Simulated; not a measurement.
Basis-set extrapolation for CH9BSSi2, SMILES `BC([SiH3])S[SiH3]` (PBE0-D4/def2-TZVP geometry, frozen core). Multiplicity 1, RHF reference.

```csv
,def2-TZVPP,def2-QZVPP
HF,-1043.239882,-1043.272387
MP2 correlation,-0.709884,-0.761788
CCSD(T) correlation,-0.819335,not run
```

Energies in hartree. Use E(X) = E(∞) + A·exp(−7.88·√X) for Hartree–Fock and E(X) = E(∞) + B·X^(−2.97) for correlation, with X = 3 and 4, and add CCSD(T) minus MP2 of the smaller set to the MP2 limit.

Question: What is the CCSD(T) energy at the basis-set limit?

Answer: HF limit: -1043.272387 + (-0.032505) × 0.13774 = -1043.27686. MP2 limit: -0.761788 + (-0.051904) × 0.74074 = -0.80024. Higher-order term: -0.819335 − (-0.709884) = -0.10945. Total: -1044.18655 hartree, 334.3 kJ/mol below CCSD(T)/def2-TZVPP.

Wall times of runs on this molecule (14 atoms): PBE0-D4/def2-TZVPP single point, 6.5 s; CCSD(T)/def2-TZVPP single point, 17 min. They ran on 4 threads of Arm Neoverse V1. The hosts were shared, and the program was a development build.
